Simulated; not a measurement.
Input:

Input:
```yaml
crystal:
  periodic: [false, false, false]
  atoms:
    - {symbol: La, position_ang: [0.00000000, -0.00000000, 0.00000000]}
    - {symbol: Br, position_ang: [-2.26074380, -1.74308589, -0.35770988]}
    - {symbol: Br, position_ang: [-0.02578936, 2.64161005, -1.13951681]}
    - {symbol: Br, position_ang: [2.28653316, -0.89852416, 1.49722668]}
basis:
  gaussian:
    orbitals: def2-TZVPD
hamiltonian:
  xc: {name: PBE-QIDH}
total_charge: -1
magnetization: {spin_polarized: true, initial_magnetization: 1}
correlation: {electrons: outside_noble_gas}
```

Question: Predict the final energy.

Answer: -7752.30960 Eh (PBE-QIDH/def2-TZVPD). The basis has 214 functions.
